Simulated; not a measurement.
Fr4+, configuration [Hg] 6p3. All-electron calculation, Dirac Kohn-Sham, AM05, spin-unpolarised, spherical densities, finite nucleus; open shells are shared between the two j in proportion to 2j + 1; Fermi nuclear charge, rms radius 5.6951 fm. Program: a radial shooting solver on a logarithmic mesh with Libxc functionals.

Normalised radial functions P(r) = r R(r) (large component), r in bohr:

| r | 6p1/2 |
|---|---|
| 0.0005753 | 0.0043 |
| 0.0007735 | 0.0057 |
| 0.00104 | 0.0076 |
| 0.001398 | 0.0101 |
| 0.00188 | 0.0137 |
| 0.002527 | 0.0186 |
| 0.003398 | 0.0257 |
| 0.004568 | 0.0356 |
| 0.006142 | 0.0494 |
| 0.008258 | 0.0680 |
| 0.0111 | 0.0917 |
| 0.01493 | 0.1190 |
| 0.02007 | 0.1443 |
| 0.02698 | 0.1558 |
| 0.03628 | 0.1349 |
| 0.04877 | 0.0630 |
| 0.06557 | -0.0591 |
| 0.08816 | -0.1827 |
| 0.1185 | -0.2071 |
| 0.1594 | -0.0515 |
| 0.2142 | 0.2060 |
| 0.288 | 0.2993 |
| 0.3873 | 0.0395 |
| 0.5207 | -0.3612 |
| 0.7 | -0.4277 |
| 0.9412 | 0.0214 |
| 1.265 | 0.6196 |
| 1.701 | 0.8746 |
| 2.287 | 0.6732 |
| 3.075 | 0.3054 |
| 4.135 | 0.0764 |
| 5.559 | 0.0091 |

6p1/2: eigenvalue -51.827 eV, 4 radial nodes at r = 0.0574, 0.169, 0.398, 0.932 bohr, <r> = 1.87 bohr, 90 % of the charge inside 2.66 bohr.

Run time: the run behind this needed 0.16 s on one thread of Arm Neoverse V2. The host was shared with other jobs, which can slow a run.
